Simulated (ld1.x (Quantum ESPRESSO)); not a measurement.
**gold (Au): RRKJ pseudisation with LDA (PZ), fully relativistic reference atom.**

| Item | Value |
| --- | --- |
| Element | Au |
| Generator | ld1.x (Quantum ESPRESSO) 7.5 |
| Type | norm-conserving RRKJ (Kleinman–Bylander form) |
| Functional | LDA (PZ) |
| Relativity | fully relativistic |
| Frozen core | [Kr] 4d10 4f14 5s2 |
| Valence charge | 17 |
| Reference configuration | 5p6 5d10 6s1 6p0 |
| Partial waves | 6s (bound): rc 1.80 bohr; 5p (bound): rc 1.55 bohr; 5d (bound): rc 1.70 bohr |
| Local potential | the d channel |
| Core correction | none |

Open shells are filled in proportion to 2j + 1 (rel_dist='average').

All-electron outer shells of the reference configuration (LDA (PZ), scalar-relativistic, ld1.x):

| shell | level (eV) | outermost node (bohr) | outermost maximum (bohr) |
| --- | --- | --- | --- |
| 5s | -108.78 | 0.48 | 0.84 |
| 4f | -81.59 | – | 0.37 |
| 5p | -60.06 | 0.52 | 0.96 |
| 5d | -7.12 | 0.56 | 1.21 |
| 6s | -6.09 | 1.11 | 2.32 |
| 6p | -0.89 | 1.32 | 3.51 |

Problem. Does the generator finish with these settings?

Solution. No. ld1.x (Quantum ESPRESSO) 7.5 stopped with "compute_chi: n is too large": the Bessel-function wave could not be built (negative determinant in compute_phi), and the routine for χ then failed on it.

Run time: the run behind this lasted 0.22 s of wall time on one thread (processor not recorded).
